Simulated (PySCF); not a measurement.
Isomers C6H4F3P:

A. `FC(P(C#C)C#CC)(F)F`
B. `FC(F)(F)c1ccpcc1`
C. `InChI=1S/C6H4F3P/c7-6(8,9)5-2-1-3-10-4-5/h1-4H`
D. `FC(F)(F)c1ccccp1`

Spectrum 1. 13C{1H} NMR (computed): δ 169.1 (CH), 162.8 (CH), 141.1 (C), 139.4 (CH), 133.6 (C), 132.1 (CH).

Spectrum 2. 13C{1H} NMR (computed): δ 170.4 (C), 165.4 (CH), 140.7 (CH), 139.3 (CH), 135.2 (C), 134.8 (CH).

Spectrum 3. 13C{1H} NMR (computed): δ 166.1 (CH), 136.7 (C), 136.1 (CH), 134.4 (C).

Spectrum 4. 13C{1H} NMR (computed): δ 140.3 (C), 115.1 (C), 103.3 (CH), 79.8 (C), 73.3 (C), 6.1 (CH3).

Theoretical values (PySCF 2.14.0 with density-fitted response routines): geometry from GFN2-xTB, PBE0/pcSseg-1 with gauge-including orbitals. Relativity neglected, no solvent, fast rotation and ring inversion assumed for equivalent nuclei, one conformer.

δ = σ(ref) − σ, references computed at the same level: 13C (σref 186.93) vs TMS. Splittings of carbon signals by F and P are missing where no couplings were computed. Shifts are as computed. Against solution values, carbons near 30 ppm lie about +3 ppm off and those near 130 ppm about +5 ppm. Of 1211 compounds with measured shifts, 218 miss one by over three times the rms of a fit or turn the order of signals round; such compounds aren't used in these exercises.

Match each spectrum to its structure.

Answers

1–C, 2–D, 3–B, 4–A.

- Spectrum 1 (C): 6 13C signals; δC 139.4 is an aromatic CH; δC 133.6 is a CF3 carbon.
- Spectrum 2 (D): 6 13C signals; δC 139.3 is an aromatic CH; δC 135.2 is a CF3 carbon.
- Spectrum 3 (B): 4 13C signals; δC 136.1 is an aromatic CH; δC 134.4 is a CF3 carbon.
- Spectrum 4 (A): 6 13C signals; δC 140.3 is a CF3 carbon; δC 103.3 is a terminal alkyne carbon.

Timing: 4 timed runs behind this (PBE0/pcSseg-1 NMR shielding; inputs of 14 atoms) needed 32 s to 1.9 min of wall time each, on one thread of Arm Neoverse N1 or Arm Neoverse V1 (where recorded). Some hosts were shared with other jobs.
